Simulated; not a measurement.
Values are calculated unless marked as measured or tabulated.
Problem. These are the eigenvalues of the occupied orbitals of an atom or ion with whole-number occupations (eV). Level of theory: non-relativistic Kohn-Sham, LDA (Slater exchange, Perdew-Wang correlation), spin-unpolarised, spherical densities, point nucleus (a radial shooting solver on a logarithmic mesh with Libxc functionals).

orbital  eigenvalue
1s        -96620.51
2s        -17258.43
2p        -16713.21
3s        -4823.489
3p        -4557.489
3d        -4059.899
4s        -1691.314
4p        -1569.184
4d        -1341.693
4f        -1027.703
5s        -817.2119
5p        -764.9838

Which element is it, and in what charge state? The configuration may be excited.

Solution. Z = 90, thorium, charge +27: Th27+ in [Kr] 4d10 4f14 5s2 5p1. The list shows which subshells hold electrons but not how many an open one holds; the 1s level, -3550.7 hartree, gives Z - s = 84.3 by -(Z - s)^2/2, which with screening narrows Z to a few neighbours, and the depths of the outer levels then fix element, charge and occupations together.

The calculation behind this took 0.11 s (wall time) on one thread (processor not recorded).
